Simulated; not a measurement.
Pulling on the C2–B1 bond in CH5B (SMILES BC) (multiplicity 1 held, fragments rigid). Energies count from the point at 1.551 Å.
Geometry at that point (charge 0, multiplicity 1):
```xyz
7

B      0.86684     0.07932     0.01138
C     -0.67657    -0.06721    -0.04120
H      1.56564    -0.86459     0.22852
H      1.38572     1.14906    -0.10199
H     -0.99454     0.07635     1.00658
H     -1.03720    -1.05650    -0.32707
H     -1.19436     0.70236    -0.61575
```

R- and RO- levels are restricted; in cc, def2 and unpolarised 6-31G sets they are followed outwards from rest. Active spaces are followed from a long bond inwards. Levels need not reach the same state.

Frozen-core correlation.

Run with an electronic-structure code. Values without a source in brackets are computed.

R-PBE/cc-pVTZ gives 145.32 kcal/mol for the energy at R = 4.964 Å.

Task: How do the other levels lie against it? Give each less PBE: R-r2SCAN/cc-pVTZ, R-wB97X-V/cc-pVTZ, R-MP2/cc-pVTZ, R-CCSD(T)/cc-pVTZ, SC-NEVPT2 on CASSCF(2,2)/cc-pVTZ, FIC-MRCISD+Q on CASSCF(2,2)/cc-pVTZ.

Result: R-r2SCAN/cc-pVTZ 8.96; R-wB97X-V/cc-pVTZ 41.14; R-MP2/cc-pVTZ -3.98; R-CCSD(T)/cc-pVTZ -35.95; SC-NEVPT2 on CASSCF(2,2)/cc-pVTZ -26.82; FIC-MRCISD+Q on CASSCF(2,2)/cc-pVTZ -27.61 kcal/mol. 2 of 6 lie above PBE; the widest gap is to R-wB97X-V/cc-pVTZ. This far out, coupled cluster on a closed-shell reference ends too high or turns over: the R-CCSD(T) value, here below both multireference levels, shows a failure of the method and is not the bond's true energy.

Doubts at one or more of the structures used: a restricted determinant that unrestricted orbitals would lower (R-PBE/cc-pVTZ, R-r2SCAN/cc-pVTZ, R-wB97X-V/cc-pVTZ, R-MP2/cc-pVTZ, R-CCSD(T)/cc-pVTZ); other coupled-cluster roots lie near (R-CCSD(T)/cc-pVTZ).
